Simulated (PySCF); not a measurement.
**A survey of 29Si NMR shifts**

- geometry: PBE0-D3(BJ)/def2-SVP
- GIAO PBE0/pcSseg-1 shieldings
- run in PySCF 2.14.0 with density-fitted response routines
- non-relativistic, equivalent nuclei averaged, a single conformation, isolated molecule

Shieldings were converted by a linear fit to measured shifts: 29Si: δ = 279.39 − 0.832σ (rms 9.7 ppm, 87 shifts, 23.4 ppm with the 5 outliers that the fit left out vs TMS, solution or neat liquid). Occasional misses reach two or three times the rms, and more in compound classes unlike the fitted ones.

Q: Give the 29Si shifts of `C=C[C@@H]1CC[Si@H]1CCC`, `C=C[C@@H]1CC[Si@@H]1CCC`, `C[C@]12CC[C@](C[SiH3])(C1)C2`, `C=C[C@H]1C[Si@@H](CCC)C1`, `CC#C[SiH2]CC(C)(C)C`.

A: 
| compound | environment | δ (ppm) |
| --- | --- | --- |
| C=C[C@@H]1CC[Si@H]1CCC | silicon bonded to 3 C, H, in a 4-membered ring | -9.2 |
| C=C[C@@H]1CC[Si@@H]1CCC | silicon bonded to 3 C, H, in a 4-membered ring | -9.4 |
| C[C@]12CC[C@](C[SiH3])(C1)C2 | silicon bonded to C, 3 H | -75.3 |
| C=C[C@H]1C[Si@@H](CCC)C1 | silicon bonded to 3 C, H, in a 4-membered ring | -20.0 |
| CC#C[SiH2]CC(C)(C)C | silicon bonded to 2 C, 2 H | -73.2 |

Q: Order these by 29Si shift, lowest first.
A. CC(C)(C)[C@H]1C=CC[SiH2]1
B. C=C[C@H]1C[Si@H](CCC)C1
C. C=C(C)[C@@]1(C)CCC[SiH2]1
D. C=C1CCC[C@@H](C[SiH3])C1
E. C1C[SiH2]N[SiH2]1
F. C1CCC(C2C[SiH2]C2)C1

A: D (-69.1 ppm, silicon bonded to C, 3 H), F (-46.7 ppm, silicon bonded to 2 C, 2 H, in a 4-membered ring), A (-37.9 ppm, silicon bonded to 2 C, 2 H, in a 5-membered ring), E (-29.1 ppm, silicon bonded to C, N, 2 H, in a 5-membered ring), C (-20.2 ppm, silicon bonded to 2 C, 2 H, in a 5-membered ring), B (-10.9 ppm, silicon bonded to 3 C, H, in a 4-membered ring).

Cost: 11 timed runs behind this (PBE0/pcSseg-1 NMR shielding; inputs of 14 to 25 atoms) took 16 s to 2.1 min of wall time each (median 58 s), on one thread of various Arm Neoverse processors (where recorded). Some hosts were shared with other jobs, which can slow a run.
